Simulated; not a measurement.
Mn XXIII, configuration [He] 2s1 (the NIST ground configuration). Method: scalar-relativistic Kohn-Sham, PBEsol, spin-polarised, spherical densities, point nucleus; open shells are filled with parallel spins first; computed with a radial shooting solver on a logarithmic mesh with Libxc functionals.

Unscreened Slater integrals over Kohn-Sham orbitals (cm^-1). They are taken over the spin-up orbitals.

F0(2s,2s): 792870
F0(2s,1s): 1108600
G0(2s,1s): 112470
F0(1s,1s): 3412900

Cost: the run behind this took 0.07 s on one thread (processor not recorded).
